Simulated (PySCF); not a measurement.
This PySCF input asks for the NMR shieldings of `S(CBCS[SiH3])[SiH3]`, C$_{2}$H$_{11}$BS$_{2}$Si$_{2}$; the geometry comes from GFN2-xTB.

```python
import basis_set_exchange as bse
import numpy as np
from pyscf import gto, dft
from pyscf.prop import nmr

atoms = """
Si    2.046104    1.814384   -0.526018
S     0.960307    0.323589    0.625924
C     1.619001   -1.260761   -0.046067
B     0.293278   -1.010183   -0.829155
C    -1.029844   -1.765117   -0.370919
S    -2.593096   -1.065190   -1.046633
Si   -2.601037    0.911971   -0.260698
H     1.715041    3.035917    0.188346
H     1.590827    1.804350   -1.908004
H     3.451251    1.434750   -0.418290
H     2.599219   -1.113259   -0.485256
H     1.658137   -1.979837    0.764578
H     0.329046   -0.488599   -1.880712
H    -1.032204   -2.789340   -0.748175
H    -1.154278   -1.820132    0.711823
H    -2.323506    0.857101    1.170369
H    -1.592716    1.740513   -0.922626
H    -3.944287    1.376161   -0.559664
"""
names = dict.fromkeys(["Si", "S", "C", "B", "H"], "pcSseg-1")
basis = {el: gto.basis.parse(bse.get_basis(n, elements=[el], fmt="nwchem")) for el, n in names.items()}
mol = gto.M(atom=atoms, basis=basis, charge=0, verbose=0)
mf = dft.RKS(mol, xc="PBE0")
mf.grids.level = 2
mf.grids.alignment = dft.numint.BLKSIZE   # the property module wants whole blocks of grid points
mf.conv_tol = 1e-9
mf.kernel()

calc = nmr.RKS(mf)   # GIAO
C = mf.mo_coeff
Co = C[:, mf.mo_occ > 0]
resp = mf.gen_response(singlet=True, hermi=2)
def vind(x):   # induced exchange potential for any number of trial vectors
    d = np.einsum("pi,xij,qj->xpq", C, 2 * x.reshape(-1, C.shape[1], Co.shape[1]), Co, optimize=True)
    return np.einsum("xpq,pi,qj->xij", resp(d - d.transpose(0, 2, 1)), C, Co, optimize=True).ravel()
mo1, _ = nmr.rhf.solve_mo1(calc, with_cphf=vind)
sigma = calc.kernel(mo1)
for i, s in enumerate(sigma):   # ppm
    print("%2d %-2s %9.2f" % (i, mol.atom_pure_symbol(i), np.trace(s) / 3))
```

**Question.** What are the results?

**Answer.** 
```
 0 Si    386.49
 1 S     833.21
 2 C     155.99
 3 B      96.93
 4 C     161.83
 5 S     682.28
 6 Si    405.29
 7 H      27.11
 8 H      27.22
 9 H      27.31
10 H      29.72
11 H      29.55
12 H      28.60
13 H      29.46
14 H      30.27
15 H      27.09
16 H      26.94
17 H      27.25
```

These numbers come from an equivalent density-fitted implementation of the same equations, which agrees with the script to about 0.01 ppm for H and up to a few tenths of a ppm for heavy atoms, so last digits may differ.

Size and cost of the density-fitted run: 202 basis functions, 75 s wall time on 1 thread of an Arm Neoverse N1, shared host; peak memory 0.85 GiB.
